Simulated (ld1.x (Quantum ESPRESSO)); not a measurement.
## How hard is this europium TM potential?

ld1.x (Quantum ESPRESSO) 7.5 input, shortened:

```
&input
   title='Eu', zed=63., rel=1, dft='PZ', iswitch=3,
   config='[Xe] 4f7 5d0 6s1.75 6p0'
 /
 &inputp
   pseudotype=2, tm=.true., lloc=3,
   nlcc=.true., rcore=0.60
 /
4
5S  1  0   2.00   0.00  1.80  1.80  0.0
5P  2  1   6.00   0.00  2.35  2.35  0.0
4D  3  2  10.00   0.00  0.75  0.75  0.0
4F  4  3   7.00   0.00  0.95  0.95  0.0
 &test
   configts(1)='4d10 4f7 5s2 5p6 5d0 6s1.75 6p0'
 /
```

Occupied shells without a wave of their own: 6s. They enter only through the test configuration that unscreens the potential, and ld1.x also counts them in the model core charge.

The pseudo-atom Hamiltonian at the reference potential is diagonalised in spherical Bessel functions j_l(qr) that vanish at 20 bohr, with q² up to the cutoff. All-electron valence levels (Ry): 5s -3.3998, 6s -0.3648, 5p -1.8621, 6p -0.1642, 4d -10.0066, 5d -0.2227, 4f -0.3211.

Task: How do the lowest levels (Ry) of each channel move with the cutoff, and are there ghosts?

Result:

| cutoff (Ry) | s #1 | s #2 | s #3 | s #4 | p #1 | p #2 | p #3 | p #4 | d #1 | d #2 | d #3 | f #1 | Σ f·Δε (mRy) |
| --- | --- | --- | --- | --- | --- | --- | --- | --- | --- | --- | --- | --- | --- |
| 8 | -3.5442 | -0.6319 | -0.1004 | 0.0286 | -1.8053 | -0.1585 | 0.0089 | 0.1386 | -0.4649 | -0.0092 | 0.0858 | 0.0565 | 99145.6 |
| 18 | -9.0160 | -3.3728 | -0.3545 | -0.0406 | -1.8617 | -0.1685 | 0.0057 | 0.1327 | -1.8274 | -0.0392 | 0.0565 | 0.0565 | 84502.4 |
| 35 | -31.4267 | -3.3890 | -0.3715 | -0.0444 | -3.8556 | -1.8621 | -0.1624 | 0.0078 | -4.2573 | -0.0712 | 0.0383 | 0.0564 | 60175.7 |
| 55 | -49.0083 | -3.3993 | -0.3730 | -0.0448 | -15.4102 | -1.8621 | -0.1652 | 0.0068 | -6.9222 | -0.1176 | 0.0233 | 0.0564 | 33507.6 |
| 90 | -60.8715 | -3.3997 | -0.3895 | -0.0494 | -28.9939 | -1.8621 | -0.1661 | 0.0065 | -9.2015 | -0.1791 | 0.0119 | 0.0564 | 10742.4 |
| 140 | -66.0416 | -3.3997 | -2.8673 | -0.3483 | -37.2076 | -1.8621 | -0.1666 | 0.0063 | -9.9267 | -0.2075 | 0.0082 | 0.0562 | 3462.3 |
| 230 | -66.9013 | -6.1900 | -3.3997 | -0.3605 | -39.8622 | -1.8621 | -0.1671 | 0.0062 | -10.0063 | -0.2142 | 0.0074 | -0.2421 | 556.2 |
| 400 | -66.9109 | -6.4618 | -3.3997 | -0.3611 | -39.9194 | -1.8621 | -0.1672 | 0.0062 | -10.0068 | -0.2145 | 0.0073 | -0.3207 | 0.0 |

Result: ghost states, extra bound levels that the all-electron valence spectrum of the same l lacks: s at -910.4 eV, p at -543.1 eV, s at -87.9 eV (a true bound ghost makes a file unfit for plane-wave use); 10 mRy is reached at over 300 Ry and 1 mRy at over 300 Ry.

Note: ghost states, extra bound levels that the all-electron valence spectrum of the same l lacks: s at -910.4 eV, p at -543.1 eV, s at -87.9 eV. A true bound ghost makes a file unfit for plane-wave use. ld1.x takes every shell without a wave as core, so the model core holds the 6s electrons as well and exchange and correlation see them twice. This cancels in the reference configuration, but the file is broken for other ones, and its errors say nothing about a proper core correction. 1 of 9 tests not solved or not reliable.

The calculation behind this took 2.6 s (wall time) on one thread (processor not recorded).
